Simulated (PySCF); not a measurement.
## $^{19}$F chemical shifts

How the numbers were obtained: PBE0/pcSseg-1 with gauge-including orbitals, GFN2-xTB geometry, in PySCF (one computed conformer, one averaged value for each set of equivalent atoms, no solvent model, relativity neglected).

Shieldings were converted by a linear fit to measured shifts: $^{19}$F (scatter 6.0 ppm rms, 7.0 ppm with the 5 outliers that the fit left out vs CFCl3, solution or neat liquid, with a term for F on sp3 carbon). A few per cent of atoms miss by over 2 rms, more outside the fitted compound classes.

Q: Give the $^{19}$F shifts of `CP([SiH3])C(F)(F)C(F)(F)F`.

A: 
```tsv
compound	environment	δ (ppm)
[CH3:1][P:2]([SiH3:3])[C:4]([F:5])([F:6])[C:7]([F:8])([F:9])[F:10]	F8/9/10: fluorine of a CF3 group (×3)	-76.7
[CH3:1][P:2]([SiH3:3])[C:4]([F:5])([F:6])[C:7]([F:8])([F:9])[F:10]	F5/6: fluorine of a CF2 group (×2)	-114.5
```

Q: Order these by $^{19}$F shift, lowest first.
A. N#C[C@H](F)OC1C=C1
B. Oc1ccncc1F
C. CC[C@@H]1COC[C@@H](CF)O1
D. CCO[C@@H]1C[C@H]1[C@@H](F)OC

A: C (-233.7 ppm, fluorine on an sp3 carbon), B (-170.1 ppm, aryl fluorine), D (-150.3 ppm, fluorine on an sp3 carbon), A (-126.1 ppm, fluorine on an sp3 carbon).

Time and hardware: 5 timed runs behind this (PBE0/pcSseg-1 NMR shielding; inputs of 12 to 23 atoms) needed 17 s to 2.2 min of wall time each (median 50 s), on one thread of Arm Neoverse V1 or Intel Xeon Platinum 8375C (where recorded). Some hosts were shared with other jobs.
